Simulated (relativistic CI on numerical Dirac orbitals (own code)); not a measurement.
# Level scheme of Po24+

Calculated at this level of theory: Dirac-Coulomb-Breit CI, orbitals from a KLI potential per configuration, QED by a radiative potential, unscaled Slater integrals (own radial code, finite nucleus).

CI space (outside the closed core [Kr]): 4d10 4f14, 4d10 4f13 5s, 4d10 4f12 5s2, 4d10 4f13 5p, 4d10 4f12 5s 5p, 4d10 4f12 5p2, 4d10 4f12 5s 5d, 4d10 4f13 5d, 4d10 4f12 5p 5d, 4d9 4f13 5s2, 4d10 4f13 5f, 4d9 4f14 5s, 4d10 4f13 6s, 4d10 4f12 5d2, 4d9 4f13 5s 5p, 4d10 4f13 6p. Levels of other configurations are missing.

```tsv
No.	Configuration	Term	J	E (cm⁻¹)	%	Next component (%)	Landé g
41	4d10 4f12 5s 5p	3G°	4	1504339	23	18 5G°	1.020
42	4f12(3F) 5s<4F> 5p	5G°	3	1507609	37	21 5F°	1.053
43	4f12(1D) 5s<2D> 5p	3D°	1	1518503	47	24 5F°	0.643
44	4d10 4f12 5s 5p	3G°	5	1523628	23	21 5G°	1.059
45	4f12(1D) 5s<2D> 5p	3F°	2	1524003	22	20 5G°	0.997
46	4f12(1D) 5s<2D> 5p	3F°	3	1525905	25	24 3D°	1.162
47	4f12(3H) 5s<4H> 5p	5I°	6	1526454	30	23 3I°	1.078
48	4d10 4f12 5s 5p	3G°	4	1531452	23	19 5H°	0.993
49	4f12(3F) 5s<4F> 5p	5F°	2	1533618	29	22 5D°	1.159
50	4f12(3H) 5s<4H> 5p	5I°	4	1535875	28	18 3F°	0.980
51	4f12(1G) 5s<2G> 5p	3G°	5	1539341	24	24 3H°	1.081
52	4f12(3H) 5s<4H> 5p	3G°	3	1542398	27	16 3D°	0.944
53	4f12(3F) 5s<4F> 5p	5G°	4	1543165	32	23 3F°	1.154
54	4f12(3F) 5s<2F> 5p	3G°	3	1543716	31	21 3F°	1.057
55	4f12(3P) 5s<4P> 5p	5D°	0	1547051	55	41 3P°	
56	4f12(3F) 5s<2F> 5p	3F°	2	1552384	33	25 1D°	1.034
57	4f12(1G) 5s<2G> 5p	3H°	4	1553098	40	20 3G°	0.858
58	4f12(1I) 5s<2I> 5p	3K°	6	1556060	45	27 3I°	0.985
59	4f12(3P) 5s<4P> 5p	5D°	1	1558746	49	31 5P°	1.671
60	4f12(3F) 5s<4F> 5p	5G°	2	1573703	22	19 3F°	1.057
61	4f12(3P) 5s<4P> 5p	3D°	3	1574578	22	21 5D°	1.206
62	4f12(3P) 5s<4P> 5p	3P°	1	1575418	32	25 5D°	1.513
63	4f12(3P) 5s<2P> 5p	3P°	1	1581329	26	19 3S°	1.257
64	4f12(1I) 5s<2I> 5p	3H°	6	1581550	45	33 3K°	1.030
65	4f12(3H) 5s<2H> 5p	3I°	5	1582828	34	25 3H°	0.964
66	4d10 4f12 5s 5p	3H°	4	1586537	21	20 1G°	0.991
67	4f12(1I) 5s<2I> 5p	3K°	7	1587696	49	28 3I°	1.048
68	4f12(3H) 5s<4H> 5p	3G°	3	1589085	38	26 5H°	0.797
69	4f12(1D) 5s<2D> 5p	3D°	2	1592349	33	21 5D°	1.159
70	4f12(1I) 5s<2I> 5p	3I°	5	1592382	37	36 3H°	0.953
```

Energies count from the lowest computed level; ° marks odd parity. Percentages are summed over parent terms; the parents shown are those of the largest component, closed shells are left out there, and <> holds an intermediate term.

The mean weight of the leading LS term, summed over parents, in these 30 levels is 33 %, and that of the leading jj configuration (from the same eigenvectors) 85 %, so the LS labels are nominal.

At this charge transitions that keep the count of f electrons are usually good to a few per cent. Terms inside the open d or f shell come out too wide with unscaled integrals, by 10 to 20 % near the neutral atom and by less at high charge. Levels that differ in their count of f electrons can be misplaced by several ten thousand cm⁻¹, since the correlation energy of f electrons is missing or only estimated; rates across such gaps can be off by orders of magnitude.

LS names give the leading component of a level, which can be under half, so a name can repeat, a term be missing and a line seem to break the LS rules.

Run time: the calculation behind this took 1.4 s of wall time on one thread (processor not recorded).
